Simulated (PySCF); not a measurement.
Structure problem from calculated spectra and properties.

Elements present: B, C, H, P and Si. Monoisotopic mass: 90.0226 u.

- Dipole: 1.77 D [B3LYP/def2-SVPD]
- Polarisability: 87.3 au [B3LYP/def2-SVPD]
- Valence photoelectron: vertical ionisation energy: 9.17 eV [ΔSCF B3LYP/def2-SVPD]
- 13C NMR: chemical shifts (computed TMS as zero) by class: -4.3 (1 C) ppm [GIAO CAM-B3LYP/pcSseg-2]
- UV, first state: lowest singlet excitation: 4.69 eV (264 nm, f = 0.097) [TDDFT B3LYP/def2-SVPD]
- 1H NMR: chemical shifts (computed TMS as zero) by class: 8.18 (2 H), 4.62 (2 H), 3.56 (1 H), 0.37 (3 H) ppm [GIAO CAM-B3LYP/pcSseg-2]
- NMR, other nuclei: isotropic shieldings of nuclei other than C and H, by class: 8 (1 B), 376 (1 Si), 420 (1 P) ppm [GIAO CAM-B3LYP/pcSseg-2]
- Rotational structure: rotational constants A, B, C: 10.799, 2.133, 1.879 GHz [PBE0-D3(BJ)/def2-SVP]
- Triplet: lowest triplet excitation (Tamm–Dancoff): 3.37 eV [TDA B3LYP/def2-SVPD]

Electronic properties: PySCF, gas phase, density fitting. Levels stand in brackets. Isolated species at its PBE0-D3(BJ)/def2-SVP geometry (one conformer only). Each NMR value is the plain mean over a class of atoms that symmetry, rotation or inversion makes alike.

Problem. Which formula fits the mass and the elements?

Solution. CH8BPSi (calculated 90.0226). No other formula that holds each of these elements comes within 0.0003 u with a fitting electron parity and a possible valence count.

Problem. Give a SMILES that accounts for the data.

Solution. Numbering: `[BH2:1][PH:2][SiH2:3][CH3:4]`. The one carbon: Si-methyl carbon [C4] (-4.3 ppm). Hydrogen classes from least to most shielded: 2 H on a three-coordinate boron, B1 (8.18 ppm), 2 H on an SiH2 silicon, Si3 (4.62 ppm), 1 H on a three-coordinate phosphorus, P2 (3.56 ppm), 3 H on an Si-methyl carbon, C4 (0.37 ppm). The other shieldings belong to: 8 ppm, three-coordinate boron [B1]; 376 ppm, SiH2 silicon [Si3]; 420 ppm, three-coordinate phosphorus [P2]. S1 is mainly HOMO→LUMO (weight 0.92); the largest Löwdin shares of the orbital it empties are 0.58 on the three-coordinate phosphorus, 0.18 on the three-coordinate boron, 0.09 on the SiH2 silicon and 0.06 on the P–H hydrogen, of the orbital it fills 0.48 on the three-coordinate boron, 0.24 on the three-coordinate phosphorus and 0.08 on each of 2 atoms of one kind (B–H hydrogen). By its constants the optimised geometry is an asymmetric top. Structure: `BP[SiH2]C`. Computed isomers that give other values at the same levels: `[SiH3]CBP` (rotational constant A: 10.138 GHz; this holds for the one conformer computed); `CBP[SiH3]` (rotational constant A: 9.835 GHz; this holds for the one conformer computed). The assignments are read from this structure; whether some other isomer fits the data as well wasn't checked.

Shape of the structure used: `[BH2:1][PH:2][SiH2:3][CH3:4]`: B1–P2–Si3–C4 173°.

Wall time of the runs with 12 atoms in the input: PBE0-D3(BJ)/def2-SVP geometry optimisation (3 runs), 20 to 56 s each; TDDFT B3LYP/def2-SVPD, 64 s; CAM-B3LYP/pcSseg-2 NMR shielding, 66 s. They ran on one thread (processor not recorded). This isn't a like-for-like benchmark.
